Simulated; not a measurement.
The numbers below are computed, except where a source is named.
Problem. These are the eigenvalues of the occupied orbitals of an atom or ion with whole-number occupations (eV). Code: a radial shooting solver on a logarithmic mesh with Libxc functionals. Model: Dirac Kohn-Sham, exchange-only PBE, spin-unpolarised, spherical densities, finite nucleus; Fermi nuclear charge, rms radius of each element as measured or else 0.836 A^(1/3) + 0.57 fm.

| orbital | eigenvalue |
|---|---|
| 1s1/2 | -169303.0 |
| 2s1/2 | -33688.05 |
| 2p1/2 | -32748.10 |
| 2p3/2 | -24357.43 |
| 3s1/2 | -8940.774 |
| 3p1/2 | -8488.765 |
| 3p3/2 | -6481.564 |
| 3d3/2 | -5772.655 |
| 3d5/2 | -5410.310 |
| 4s1/2 | -2518.491 |
| 4p1/2 | -2301.268 |
| 4p3/2 | -1740.199 |
| 4d3/2 | -1400.385 |
| 4d5/2 | -1305.511 |
| 4f5/2 | -858.2616 |
| 4f7/2 | -830.9122 |
| 5s1/2 | -657.4808 |
| 5p1/2 | -563.2851 |
| 5p3/2 | -408.9793 |
| 5d3/2 | -271.5251 |
| 5d5/2 | -249.1713 |
| 6s1/2 | -150.2404 |
| 6p1/2 | -118.8772 |
| 5f5/2 | -91.6235 |
| 6p3/2 | -90.1835 |
| 5f7/2 | -87.5061 |
| 6d3/2 | -54.3405 |

Which element is it, and in what charge state? The configuration may be excited. Open shells, if any, fill j = l - 1/2 first.

Solution. Z = 107, bohrium, charge +5: Bh5+ in [Rn] 5f14 6d2. The list shows which subshells hold electrons but not how many an open one holds; the 1s level, -6221.8 hartree, gives Z - s = 111.6 by -(Z - s)^2/2, which with screening and relativity narrows Z to a few neighbours, and the depths of the outer levels then fix element, charge and occupations together.

Time and hardware: the run behind this took 0.2 s of wall time on one thread (processor not recorded).
